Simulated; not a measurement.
C9H21O3STa⁻, that is TaS(OiPr)3 with one electron more. The state is a doublet with charge -1. Geometry PBE-D4/def2-SVP, that of the neutral singlet; atoms count from 1.

Cartesian coordinates in Å:
```
Ta 0.0860 0.2969 0.0265
S -0.0129 -0.1260 -2.1335
O -0.7052 1.9900 0.3878
C -1.5821 2.9996 -0.1246
C -2.9287 2.3760 -0.4906
C -0.9171 3.7159 -1.2975
H -1.7288 3.7213 0.7119
H -2.7972 1.6419 -1.3135
H -3.6451 3.1524 -0.8269
H -3.3686 1.8524 0.3825
H 0.0548 4.1509 -0.9892
H -0.7350 3.0022 -2.1278
H -1.5625 4.5357 -1.6725
O 1.9097 0.3057 0.5684
C 3.2328 -0.1212 0.2331
C 3.2538 -1.6360 0.0388
C 4.1850 0.3601 1.3234
H 3.5009 0.3685 -0.7322
H 2.9698 -2.1514 0.9800
H 4.2652 -1.9814 -0.2561
H 2.5409 -1.9327 -0.7572
H 4.1187 1.4593 1.4421
H 3.9300 -0.1108 2.2948
H 5.2322 0.0980 1.0711
O -0.8659 -1.0695 0.9434
C -1.6230 -2.2769 0.8067
C -0.7537 -3.3617 0.1753
C -2.8986 -1.9967 0.0156
H -1.8938 -2.5810 1.8438
H -0.4595 -3.0639 -0.8526
H -1.3030 -4.3230 0.1193
H 0.1666 -3.5218 0.7719
H -3.4921 -1.1964 0.5011
H -2.6443 -1.6704 -1.0142
H -3.5293 -2.9062 -0.0490
```

In the def2 sets Ta takes a core potential; there is no spin–orbit coupling. Single mean-field runs in def2-TZVP are fitted with def2-universal-jkfit. The highest occupied level of the charge -1 doublet lies above zero (up to 2.19 eV). By energy differences it is unbound by 0.63 eV (vertical, against the charge 0 singlet, at PBE0-D4/def2-TZVP) and held by the finite basis.

Question: Estimate the Mulliken populations of the heavy atoms from the PBE0/def2-TZVP orbitals of the program.

Answer: 
```json
{"atom": "Ta1", "charge (e)": "0.97", "spin (α − β)": "0.83", "d electrons": "2.97"}
{"atom": "S2", "charge (e)": "-0.78", "spin (α − β)": "0.12", "d electrons": "–"}
{"atom": "O3", "charge (e)": "-0.50", "spin (α − β)": "-0.01", "d electrons": "–"}
{"atom": "C4", "charge (e)": "0.17", "spin (α − β)": "0.01", "d electrons": "–"}
{"atom": "C5", "charge (e)": "-0.38", "spin (α − β)": "0.00", "d electrons": "–"}
{"atom": "C6", "charge (e)": "-0.37", "spin (α − β)": "0.00", "d electrons": "–"}
{"atom": "O14", "charge (e)": "-0.49", "spin (α − β)": "-0.01", "d electrons": "–"}
{"atom": "C15", "charge (e)": "0.15", "spin (α − β)": "0.01", "d electrons": "–"}
{"atom": "C16", "charge (e)": "-0.38", "spin (α − β)": "0.00", "d electrons": "–"}
{"atom": "C17", "charge (e)": "-0.33", "spin (α − β)": "0.00", "d electrons": "–"}
{"atom": "O25", "charge (e)": "-0.50", "spin (α − β)": "-0.01", "d electrons": "–"}
{"atom": "C26", "charge (e)": "0.19", "spin (α − β)": "0.02", "d electrons": "–"}
{"atom": "C27", "charge (e)": "-0.38", "spin (α − β)": "-0.01", "d electrons": "–"}
{"atom": "C28", "charge (e)": "-0.38", "spin (α − β)": "-0.01", "d electrons": "–"}
```
Mulliken values depend strongly on the basis.

Question: Where does the spin sit?

Answer: Summed by element: Ta 0.83, S 0.12, O -0.02, C 0.02, H 0.05, of 1 unpaired in all. Largest on single atoms: Ta1 0.83, S2 0.12, C26 0.02.

Question: And the Mayer bond orders between heavy atoms (over 0.3)?

Answer: Ta1–S2 1.76 (2.20 Å); Ta1–O3 0.97 (1.90 Å); Ta1–O14 0.97 (1.90 Å); Ta1–O25 0.97 (1.90 Å); O3–C4 1.01 (1.43 Å); C4–C5 0.98 (1.53 Å); C4–C6 0.98 (1.53 Å); O14–C15 1.01 (1.43 Å); C15–C16 0.99 (1.53 Å); C15–C17 0.97 (1.53 Å); O25–C26 1.01 (1.43 Å); C26–C27 0.97 (1.53 Å); C26–C28 0.97 (1.53 Å).
